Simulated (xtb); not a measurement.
The aim was a calculation of C3H9ClGe (SMILES [CH3][Ge]([CH3])([CH3])[Cl]), singlet, geometry from GFN2-xTB, atoms displaced at random by about 0.06 Å a coordinate with GFN2-xTB (xtb 6.7.1).

The xtb input:
```
$ xtb mol.xyz --gfn 2 --chrg 0 --uhf 0 --hess --json

# file mol.xyz
14

C     -0.75437583     1.50042554    -1.09960292
Ge     0.02261899    -0.12700756    -0.27098898
C      1.77093848    -0.44148537    -1.05735045
C     -1.30238370    -1.45509191    -0.18472399
Cl     0.36471526     0.45202616     1.77300675
H     -1.04751158     1.38565551    -2.10510310
H     -1.65408780     2.01488562    -0.55611061
H      0.04153807     2.43556101    -1.04355866
H      2.09671271    -1.49959087    -0.54275085
H      1.65540923    -0.91751104    -2.05438401
H      2.41808149     0.14353540    -0.99663012
H     -1.74583961    -1.88239025    -1.18585647
H     -2.36689180    -1.19290871     0.27301232
H     -0.91251874    -2.41893278     0.24021033
```

The log (banner, timings and long lists left out):

```
   ID    Z sym.   atoms
    1    6 C      1, 3, 4
    2   32 Ge     2
    3   17 Cl     5
    4    1 H      6-14

           -------------------------------------------------
          |                Calculation Setup                |
           -------------------------------------------------

           -------------------------------------------------
          |                 G F N 2 - x T B                 |
           -------------------------------------------------

          ...................................................
          :                      SETUP                      :
          :.................................................:
          :  # basis functions                  41          :
          :  # atomic orbitals                  39          :
          :  # shells                           21          :
          :  # electrons                        32          :
          :  max. iterations                   250          :
          :  Hamiltonian                  GFN2-xTB          :
          :  restarted?                      false          :
          :  GBSA solvation                  false          :
          :  PC potential                    false          :
          :  electronic temp.          300.0000000     K    :
          :  accuracy                    1.0000000          :
          :  -> integral cutoff          0.2500000E+02      :
          :  -> integral neglect         0.1000000E-07      :
          :  -> SCF convergence          0.1000000E-05 Eh   :
          :  -> wf. convergence          0.1000000E-03 e    :
          :  Broyden damping             0.4000000          :
          :  net charge                          0          :
          :  unpaired electrons                  0          :
          ...................................................

 iter      E             dE          RMSdq      gap      omega  full diag
   1    -17.3931190 -0.173931E+02  0.453E+00    7.16       0.0  T
   2    -17.2054722  0.187647E+00  0.519E+00    8.36       1.0  T
   3    -17.6302316 -0.424759E+00  0.180E+00    7.53       1.0  T
   4    -17.5813537  0.488779E-01  0.185E+00    7.79       1.0  T
   5    -17.6341056 -0.527519E-01  0.163E-01    7.52       1.0  T
   6    -17.6341962 -0.905766E-04  0.103E-01    7.52       1.0  T
   7    -17.6342027 -0.646989E-05  0.528E-02    7.52       1.0  T
   8    -17.6342148 -0.121569E-04  0.425E-02    7.52       1.0  T
[...]
         :: total energy             -17.433752136594 Eh    ::
[...]
       5    233.37    -0.55242 ( 99.79%)    -0.60006 (  0.21%)    -0.55252
   ------------------------------------------------------------------------

   temp. (K)  partition function   enthalpy   heat capacity  entropy
                                   cal/mol     cal/K/mol   cal/K/mol   J/K/mol
 298.15  VIB   28.9                 2934.811     20.443     16.528
         ROT  0.259E+06              888.752      2.981     27.749
         INT  0.749E+07             3823.563     23.424     44.277
         TR   0.183E+28             1481.254      4.968     40.971
         TOT                        5304.8172    28.3922    85.2476   356.6760

       T/K    H(0)-H(T)+PV         H(T)/Eh          T*S/Eh         G(T)/Eh
   ------------------------------------------------------------------------
    298.15    0.845376E-02    0.114197E+00    0.405039E-01    0.736928E-01
   ------------------------------------------------------------------------

         :::::::::::::::::::::::::::::::::::::::::::::::::::::
         ::                  THERMODYNAMIC                  ::
         :::::::::::::::::::::::::::::::::::::::::::::::::::::
         :: total free energy         -17.360059318627 Eh   ::
         ::.................................................::
         :: total energy              -17.433752136602 Eh   ::
         :: zero point energy           0.105742946197 Eh   ::
         :: G(RRHO) w/o ZPVE           -0.032050128223 Eh   ::
         :: G(RRHO) contrib.            0.073692817975 Eh   ::
         :::::::::::::::::::::::::::::::::::::::::::::::::::::
imag cut-off (cm-1) :    5.00
 found            2  significant imaginary frequencies
 writing imag mode distorted coords to xtbhess.xyz
 for further optimization.

           -------------------------------------------------
          | TOTAL ENERGY              -17.433752136602 Eh   |
          | TOTAL ENTHALPY            -17.319555426027 Eh   |
          | TOTAL FREE ENERGY         -17.360059318627 Eh   |
          | GRADIENT NORM               0.445209930757 Eh/α |
          | HOMO-LUMO GAP               7.503721733468 eV   |
           -------------------------------------------------
########################################################################
[WARNING] Runtime exception occurred
-1- hessian_numhess: Hessian on incompletely optimized geometry!
########################################################################

normal termination of xtb
```

Task: Diagnose this run.

Result: --hess was run on a geometry that wasn't optimised. The run ends without an error, but with the wrong result: -17.43375 Eh against -17.52486 Eh for the correct input (57.17 kcal/mol). Signs: gap 7.50 eV in place of 7.21 eV; gradient norm 0.445 Eh/bohr in place of 0.001 Eh/bohr. Mend: use --ohess.
```diff
-$ xtb mol.xyz --gfn 2 --chrg 0 --uhf 0 --hess --json
+$ xtb mol.xyz --gfn 2 --chrg 0 --uhf 0 --ohess --json
```
